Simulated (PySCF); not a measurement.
# Two-component Hartree-Fock for Rn⁴¹⁺ (radon, charge +41)

Start: [Kr] 4d9; 4d3/2 filled at m_j = -3/2, -1/2, +1/2, +3/2; 4d5/2 filled at m_j = -3/2, -1/2, +1/2, +3/2, +5/2. Calculated with PySCF 2.14 in an even-tempered Gaussian basis (16 s from 5 bohr⁻², ratio 2.8; 14 p from 6.5 bohr⁻², ratio 2.8; 9 d from 6.5 bohr⁻², ratio 2.8; 3 f from 29 bohr⁻², ratio 3): generalised Hartree-Fock with the X2C-1e Hamiltonian and a Gaussian nucleus; one run each with spin-orbit coupling (SO) switched off, then screened by Boettger's factors.

```csv
spinor shell,electrons,"ε, spin-free (eV)","ε, screened SO (eV)",weight of nominal j (screened SO),"rms radius, screened SO (bohr)"
1s1/2,2,-100771.9,-100720.4,1.000,0.0169
2s1/2,2,-19987.4,-19971.0,1.000,0.0684
2p1/2,2,-17251.6,-19257.3,1.000,0.0576
2p3/2,4,-17251.6,-16502.3,1.000,0.0664
3s1/2,2,-6310.5,-6305.1,1.000,0.173
3p1/2,2,-5522.4,-5985.9,1.000,0.165
3p3/2,4,-5522.4,-5344.4,1.000,0.182
3d3/2,4,-4758.7,-4837.8,1.000,0.158
3d5/2,6,-4758.7,-4702.3,1.000,0.163
4s1/2,2,-2706.2,-2704.4,1.000,0.358
4p1/2,2,-2415.2,-2560.9,1.000,0.358
4p3/2,4,-2415.2,-2358.0,1.000,0.390
4d3/2,4,-2113.8,-2137.5,0.998,0.375
4d5/2,5,-2113.8,-2096.7,0.998,0.383
```

| quantity | spin-free | screened SO |
| --- | --- | --- |
| E (hartree) | -22504.05787 | -22557.31600 |
| M_J | 5/2 | 5/2 |
| ⟨J²⟩ | 8.750 | 8.750 |
| ⟨L²⟩ | 6.000 | 6.168 |
| ⟨S²⟩ | 0.750 | 0.918 |

Each row is a mean over spinors that exchange with the open shell spreads, by up to 17.296 eV (4p3/2).

Breit and QED terms are absent; they matter most for the inner s and p1/2 levels.

Densities and radii are taken from the X2C orbitals without a picture-change correction, which distorts them close to the nucleus.

Without spin-orbit coupling the j labels of p, d and f shells carry no meaning; the spin-free column gives the mean over the occupied spinors of each nl shell.

Cost: two timed runs behind this took 6.1 s of wall time each, on one thread of Arm Neoverse V2. The hosts were shared with other jobs, which can slow a run. Work shared with other runs, such as the integrals, isn't counted.
